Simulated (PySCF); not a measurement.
Several structures and their simulated spectra, in scrambled order.

A. 2,2-dimethoxybutane (C(CC)(C)(OC)OC)
B. `FC(F)(F)c1nnco1`
C. `[SiH3]N[Si@@H]1[SiH2]CN1[SiH3]`

Spectrum 1. 1H NMR (300 MHz, computed): δ 8.49 (s, 1H). 13C{1H} NMR (computed): δ 163.1 (C), 160.4 (CH), 126.8 (C).

Spectrum 2. 1H NMR (300 MHz, computed): δ 3.42 (s, 6H), 1.57 (q, 2H), 1.29 (s, 3H), 1.00 (t, 3H). 13C{1H} NMR (computed): δ 105.9 (C), 49.8 (CH3), 35.1 (CH2), 24.1 (CH3), 11.3 (CH3).

Spectrum 3. 1H NMR (300 MHz, computed): δ 5.79 (m, 1H), 4.80 (s, 3H), 4.69 (m, 1H), 4.64 (m, 1H), 4.64 (s, 3H), 3.06 (m, 1H), 2.93 (m, 1H), 0.29 (br s, 1H). 13C{1H} NMR (computed): δ 34.0 (CH2).

Non-relativistic, averaged over atoms made equivalent by symmetry, fast rotation or ring inversion, single conformer, gas phase. Geometry from GFN2-xTB; PBE0/pcSseg-1 with gauge-including orbitals; PySCF.

Shifts are taken against calculated references (same method and geometry level): 1H, 13C vs TMS. Splittings of carbon signals by F and P are missing where no couplings were computed. Where no couplings were computed, multiplicities follow the n + 1 count of equivalent neighbours, and m marks all less simple cases (inequivalent or close neighbours, rings, F or P nearby). Shifts are as computed. Against solution values, carbons near 30 ppm lie about +3 ppm off and those near 130 ppm about +5 ppm. Of 1211 compounds with measured shifts, 218 miss one by over three times the rms of a fit or turn the order of signals round; such compounds aren't used in these exercises. OH and NH positions are gas-phase values without hydrogen bonding to other molecules.

Q: Match each spectrum to its structure.

A: 1–B, 2–A, 3–C.

- Spectrum 1 (B): 3 13C signals; δC 126.8 is a CF3 carbon; δH 8.49 is the hydrogen on an aromatic CH between two ring heteroatoms.
- Spectrum 2 (A): 5 13C signals; δC 105.9 is an sp3 carbon bearing two oxygens; δC 49.8 is a methyl carbon bonded to O.
- Spectrum 3 (C): a single 13C signal, at 34.0 ppm (sp3 CH2 bonded to N and Si); δH 3.06 is the hydrogen on an sp3 CH2 bonded to N and Si; δH 2.93 is the hydrogen on an sp3 CH2 bonded to N and Si.

Run times: 3 timed runs behind this (PBE0/pcSseg-1 NMR shielding; inputs of 10 to 22 atoms) took 44 to 73 s of wall time each, on one thread of Arm Neoverse V1 or Intel Xeon at 2.7 GHz (where recorded). Some hosts were shared, so the times are rough.
